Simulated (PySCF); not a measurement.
## Correlation energy of Fe (iron, neutral)

[Ar] 3d8, high-spin 3F determinant (an excited configuration). All numbers are calculated (PySCF 2.14, scalar relativity by spin-free X2C-1e, in aug-cc-pVTZ-DK (8s7p5d3f2g, 93 functions)). Frozen: [Ar]; 8 electrons correlated.

```
  level  correlation energy (mhartree)
   CCSD                        -300.09
    (T)                         -24.39
CCSD(T)                        -324.48
```

Diagnostics: T1 = 0.038, D1 = 0.0681, largest double amplitude 0.033.

T1 exceeds 0.03, a sign that the reference determinant is poor.

Cost of the coupled-cluster step: of the order of 40 core-seconds, for 8 correlated electrons.

Iterations:

```
CC2 = 0
CCSD nocc = (np.int64(5), np.int64(3)), nmo = (84, 84)
frozen orbitals [[0, 1, 2, 3, 4, 5, 6, 7, 8], [0, 1, 2, 3, 4, 5, 6, 7, 8]]
max_cycle = 100
direct = 0
conv_tol = 1e-08
conv_tol_normt = 1e-06
diis_space = 8
diis_start_cycle = 0
Init t2, MP2 energy = -0.35134852786253
Init E_corr(UCCSD) = -0.351348527873076
cycle = 1  E_corr(UCCSD) = -0.267147185705667  dE = 0.0842013422  norm(t1,t2) = 0.248899
cycle = 2  E_corr(UCCSD) = -0.318624883496059  dE = -0.0514776978  norm(t1,t2) = 0.251904
cycle = 3  E_corr(UCCSD) = -0.301497459560546  dE = 0.0171274239  norm(t1,t2) = 0.294
cycle = 4  E_corr(UCCSD) = -0.299183365636386  dE = 0.00231409392  norm(t1,t2) = 0.0288892
cycle = 5  E_corr(UCCSD) = -0.298619939908818  dE = 0.000563425728  norm(t1,t2) = 0.0157207
cycle = 6  E_corr(UCCSD) = -0.299433602093499  dE = -0.000813662185  norm(t1,t2) = 0.0118889
cycle = 7  E_corr(UCCSD) = -0.300218426704896  dE = -0.000784824611  norm(t1,t2) = 0.00713964
cycle = 8  E_corr(UCCSD) = -0.300194121202057  dE = 2.43055028e-05  norm(t1,t2) = 0.0027585
cycle = 9  E_corr(UCCSD) = -0.300047029332433  dE = 0.00014709187  norm(t1,t2) = 0.00177917
cycle = 10  E_corr(UCCSD) = -0.300079882964578  dE = -3.28536321e-05  norm(t1,t2) = 0.00100843
cycle = 11  E_corr(UCCSD) = -0.300094253960799  dE = -1.43709962e-05  norm(t1,t2) = 0.000463461
cycle = 12  E_corr(UCCSD) = -0.300098021640718  dE = -3.76767992e-06  norm(t1,t2) = 0.00033279
cycle = 13  E_corr(UCCSD) = -0.300094308281107  dE = 3.71335961e-06  norm(t1,t2) = 0.000197371
cycle = 14  E_corr(UCCSD) = -0.300091488771448  dE = 2.81950966e-06  norm(t1,t2) = 0.000101825
cycle = 15  E_corr(UCCSD) = -0.300093341265216  dE = -1.85249377e-06  norm(t1,t2) = 5.95233e-05
cycle = 16  E_corr(UCCSD) = -0.300092004469194  dE = 1.33679602e-06  norm(t1,t2) = 4.17658e-05
cycle = 17  E_corr(UCCSD) = -0.300091659370088  dE = 3.45099106e-07  norm(t1,t2) = 2.63699e-05
cycle = 18  E_corr(UCCSD) = -0.300093006681817  dE = -1.34731173e-06  norm(t1,t2) = 2.16147e-05
cycle = 19  E_corr(UCCSD) = -0.300092779488183  dE = 2.27193635e-07  norm(t1,t2) = 1.54201e-05
cycle = 20  E_corr(UCCSD) = -0.30009275110328  dE = 2.8384903e-08  norm(t1,t2) = 9.14977e-06
cycle = 21  E_corr(UCCSD) = -0.300092794194673  dE = -4.30913937e-08  norm(t1,t2) = 5.27077e-06
cycle = 22  E_corr(UCCSD) = -0.300092746077871  dE = 4.81168019e-08  norm(t1,t2) = 4.30411e-06
cycle = 23  E_corr(UCCSD) = -0.300092651954112  dE = 9.41237591e-08  norm(t1,t2) = 2.4285e-06
cycle = 24  E_corr(UCCSD) = -0.300092570376296  dE = 8.15778166e-08  norm(t1,t2) = 1.69625e-06
cycle = 25  E_corr(UCCSD) = -0.300092557701069  dE = 1.26752268e-08  norm(t1,t2) = 7.68247e-07
cycle = 26  E_corr(UCCSD) = -0.300092552637714  dE = 5.06335474e-09  norm(t1,t2) = 3.21816e-07
UCCSD converged
E(UCCSD) = -1271.358773331324  E_corr = -0.3000925526377142
UCCSD(T) correction = -0.0243900997113669
```
